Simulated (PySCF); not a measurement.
Estimate the missing entries of this data sheet.

Cu(NCMe)(SMe), C3H6CuNS (singlet state).
SMILES: `CC#[N]->[Cu][S]C`

```csv
property,level,value
"rotational constants A, B, C",PBE0-D3(BJ)/def2-SVP,"12.240, 0.695, 0.663 GHz"
dipole moment,B3LYP/def2-SVPD,?
HOMO energy,B3LYP/def2-SVPD,?
LUMO energy,B3LYP/def2-SVPD,?
lowest singlet excitation,TDDFT B3LYP/def2-SVPD,"2.85 eV (435 nm, f = 0.000)"
strongest line among the 15 lowest singlet transitions,TDDFT B3LYP/def2-SVPD,?
lowest triplet excitation (Tamm–Dancoff),TDA B3LYP/def2-SVPD,2.81 eV
static isotropic polarisability,B3LYP/def2-SVPD,?
vertical ionisation energy,ΔSCF B3LYP/def2-SVPD,?
electronic spatial extent ⟨r²⟩ about the centre of nuclear charge,B3LYP/def2-SVPD,1659 bohr²
13C chemical shifts (computed TMS as zero) by class,GIAO B3LYP/pcSseg-1 (pcSseg-2 on Cu),"112.7 (1 C), 13.1 (1 C), 1.0 (1 C) ppm"
1H chemical shifts (computed TMS as zero) by class,GIAO B3LYP/pcSseg-1 (pcSseg-2 on Cu),"2.19 (3 H), 1.84 (3 H) ppm"
```

Electronic properties: PySCF, gas phase, density fitting. Isolated species at its PBE0-D3(BJ)/def2-SVP geometry, gas phase. NMR classes are plain means over equivalent atoms (diastereotopic ones count apart unless rotation or inversion swaps them), as if these changed places fast; in this geometry the members of some classes differ.

**Question.** Give the vertical ionisation energy.

**Answer.** 6.97 eV.

**Question.** Give the dipole moment.

**Answer.** 10.36 D.

**Question.** What is the static isotropic polarisability?

**Answer.** 101.9 au.

**Question.** What is the strongest line among the 15 lowest singlet transitions?

**Answer.** S2 at 3.17 eV (391 nm, f = 0.093).

**Question.** Give the HOMO energy.

**Answer.** -4.80 eV.

**Question.** The LUMO energy?

**Answer.** -1.20 eV.

The polarisability is 15.10 Å³ as a volume (1 au = 0.148185 Å³), or 1.34 au for each of the 76 electrons. The rotational constants make it an asymmetric top with κ = (2B − A − C)/(A − C) = -0.99, nearer the prolate limit (−1). 2 of the 15 computed singlets lie in the visible range (750 to 380 nm, 1.65 to 3.26 eV), with an oscillator strength of 0.093 in sum.

Wall-clock times with 12 atoms in the input: B3LYP/pcSseg-1 Cu:pcSseg-2 NMR shielding, 35 s; PBE0-D3(BJ)/def2-SVP geometry optimisation, 83 s; TDDFT B3LYP/def2-SVPD, 2.8 min. They ran on one thread of Arm Neoverse V1. Each time covers all that its run computed. The hosts were shared with other jobs.
